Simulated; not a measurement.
Geometry optimisation, DFT PBE, scalar-relativistic, plane waves, PAW.

Input file:

```yaml
crystal:
  lattice:
    - [0.0, 5.43, 5.43]
    - [5.43, 0.0, 5.43]
    - [5.43, 5.43, 0.0]
  atoms:
    - { symbol: Si, position: [0.0, 0.0, 0.0] }
    - { symbol: Si, position: [0.125, 0.125, 0.125] }
    - { symbol: Si, position: [0.0, 0.0, 0.5] }
    - { symbol: Si, position: [0.125, 0.125, 0.625] }
    - { symbol: Si, position: [0.0, 0.5, 0.0] }
    - { symbol: Si, position: [0.125, 0.625, 0.125] }
    - { symbol: Si, position: [0.0, 0.5, 0.5] }
    - { symbol: Si, position: [0.125, 0.625, 0.625] }
    - { symbol: Si, position: [0.5, 0.0, 0.0] }
    - { symbol: Si, position: [0.625, 0.125, 0.125] }
    - { symbol: Si, position: [0.5, 0.0, 0.5] }
    - { symbol: Si, position: [0.625, 0.125, 0.625] }
    - { symbol: Si, position: [0.5, 0.5, 0.0] }
    - { symbol: Si, position: [0.625, 0.625, 0.125] }
    - { symbol: Si, position: [0.5, 0.5, 0.5] }
    - { symbol: Si, position: [0.625, 0.625, 0.625] }
    - { symbol: P, position: [0.7509871, 0.7463191, 0.2516644], spin: 1.0 }
magnetization:
  spin_polarized: true
basis:
  ecutwfc: 420.0
kpoints:
  mp_grid: { grid: [2, 2, 2] }
hamiltonian:
  xc: pbe
  pseudopotentials: { kind: paw, paw: { folder: soft_1 } }
scf:
  occupations: { method: gaussian, width: 0.02 }
  lower_state_search: "off"
relax:
  f_tol: 0.03
  max_steps: 60
  adjacent_minimum: "off"
```

Command:

```bash
$ dft run input.yaml --threads 2 --pin off --max-ram 5120MiB --backend cpu --events-out ev --progress --plain --runs-dir out
```

Q: Where does it end, and by what steps?

A: The forces met the threshold. The force dipped under the threshold on the way, but the program's further checks kept it going. Limits of this set-up: coarse k mesh, a small cell, in which the defect meets its images. After 6 steps the energy has fallen by 0.110 eV; Si15 moved furthest, 0.05 Å.

| step | energy less start (eV) | largest force component (eV/Å) | accepted |
| --- | --- | --- | --- |
| 0 | 0.0000 | 0.674 | yes |
| 1 | -0.1021 | 0.175 | yes |
| 2 | -0.1097 | 0.015 | yes |
| 3 | -0.1097 | 0.015 | yes |
| 4 | -0.1098 | 0.012 | yes |
| 5 | -0.1098 | 0.003 | yes |
| 6 | -0.1098 | 0.001 | yes |

```xyz
17
Lattice="0.0000 5.4300 5.4300 5.4300 0.0000 5.4300 5.4300 5.4300 0.0000" Properties=species:S:1:pos:R:3
Si 0.002 -0.002 0.035
Si 1.368 1.364 1.351
Si 2.718 2.712 0.003
Si 4.066 4.062 1.351
Si 2.670 -0.003 2.718
Si 4.057 1.373 4.088
Si 5.433 2.760 2.718
Si 6.800 4.060 4.085
Si 0.002 2.680 2.717
Si 1.369 4.062 4.083
Si 2.751 5.428 2.717
Si 4.066 6.794 4.083
Si 2.713 2.717 5.428
Si 4.057 4.057 6.772
Si 5.433 5.427 5.385
Si 6.804 6.803 6.772
P 5.412 5.449 8.126
```

Whether the end is a true minimum wasn't checked by a vibrational analysis.

Time of the run: 53 s on 2 threads of Arm Neoverse V1, with other jobs on the host, peak memory 0.69 GiB.
